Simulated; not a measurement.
Spin states of [H6NSi2]+, started from a rough xTB geometry. Each multiplicity (1, 3) was relaxed separately from this start (or a copy with other small noise):

```xyz
9

Si     1.7062    -0.3728    -0.2636
N      0.3060     0.4025     0.2412
Si    -1.4903     0.1158     0.0730
H      1.4774    -1.5663    -1.1308
H      2.9790     0.1535     0.0445
H      0.4718     1.2074     0.8789
H     -1.7774    -1.0326     1.0466
H     -1.6038    -0.2740    -1.3382
H     -2.0688     1.3666     0.4484
```

Charge 1. Energies are electronic, without zero-point terms. Only these multiplicities were tried. The multiplicity alone is fixed; the spatial state is the one that the search reached.

Q: Give the order of the spin states from PBE0/def2-TZVP (unrestricted).

A: Singlet < triplet. The singlet lies lowest; the triplet follows 61.0 kcal/mol above it.

| state | ΔE (kcal/mol) | <S²> | point group | bonding | Hessian |
|---|---|---|---|---|---|
| singlet | 0.0 | 0.00 | Cs | same bonds | minimum |
| triplet | 61.0 | 2.01 | Cs | same bonds | minimum |

- singlet: Bonds (Å): Si1–N2 1.637, Si1–H4 1.468, Si1–H5 1.470, N2–Si3 1.814, N2–H6 1.018, Si3–H7 1.475, Si3–H8 1.478, Si3–H9 1.475; angles (°): N2–Si1–H4 117.8, N2–Si1–H5 119.3, H4–Si1–H5 122.9, Si1–N2–Si3 128.3, Si1–N2–H6 116.7, Si3–N2–H6 115.0, N2–Si3–H7 106.3, N2–Si3–H8 102.9 (the first ones only).
- triplet: Bond lengths (Å): Si1–N2 1.820, Si1–H4 1.491, Si1–H5 1.491, N2–Si3 1.817, N2–H6 1.025, Si3–H7 1.483, Si3–H8 1.472, Si3–H9 1.483; angles (°): N2–Si1–H4 102.1, N2–Si1–H5 102.1, H4–Si1–H5 113.7, Si1–N2–Si3 130.2, Si1–N2–H6 115.1, Si3–N2–H6 114.7, N2–Si3–H7 102.5, N2–Si3–H8 105.5 (the first ones only).
